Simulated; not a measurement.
`C[CH2][GeH2][Cl]` and `C[CH2][GeH3]` differ in one atom or group.

PBE0-D4/def2-TZVP geometries, multiplicity 1. Each molecule was computed in one conformer, which needn't be the lowest.

Scalar relativity is left out up to krypton.

```csv
property,`C[CH2][GeH2][Cl]`
HOMO–LUMO gap (PBE0/def2-TZVPP) / eV,8.41
LUMO energy (PBE0/def2-TZVPP) / eV,0.15
HOMO energy (PBE/def2-TZVPP) / eV,-6.97
HOMO energy (ωB97M-V/def2-TZVPP) / eV,-10.46
HOMO energy (B3LYP/def2-TZVPP) / eV,-8.03
"ideal-gas entropy at 298 K and 1 bar (rigid rotor, harmonic PBE0-D4/def2-TZVP) / J/(mol·K)",344
```

What does the change do to each property? (An estimate is asked.)

Computed: 
```json
{"property": "HOMO–LUMO gap (PBE0/def2-TZVPP) / eV", "`C[CH2][GeH3]`": "9.11", "shift": "0.70"}
{"property": "LUMO energy (PBE0/def2-TZVPP) / eV", "`C[CH2][GeH3]`": "0.83", "shift": "0.68"}
{"property": "HOMO energy (PBE/def2-TZVPP) / eV", "`C[CH2][GeH3]`": "-7.06", "shift": "-0.09"}
{"property": "HOMO energy (ωB97M-V/def2-TZVPP) / eV", "`C[CH2][GeH3]`": "-10.48", "shift": "-0.02"}
{"property": "HOMO energy (B3LYP/def2-TZVPP) / eV", "`C[CH2][GeH3]`": "-8.08", "shift": "-0.05"}
{"property": "ideal-gas entropy at 298 K and 1 bar (rigid rotor, harmonic PBE0-D4/def2-TZVP) / J/(mol·K)", "`C[CH2][GeH3]`": "311", "shift": "-33"}
```

B3LYP here is the variant with VWN-RPA as its local correlation; programs differ in this.

Positive LUMOs are unbound, so they and the gaps depend on the basis.

Wall-clock times of runs on species here (11 atoms): PBE0-D4/def2-TZVPP single point (2 runs), 1.9 to 2.9 s each; B97M-V/def2-TZVPP single point (2 runs), 7 to 8.5 s each; PBE0-D4/def2-TZVP relaxation (2 runs), 13 to 18 s each; PBE0-D4/def2-TZVP vibrational analysis (2 runs), 96 s to 2.3 min each. They ran on 4 threads of Arm Neoverse V2 (where recorded). Some hosts were shared, so the times are rough. The program was a development build.
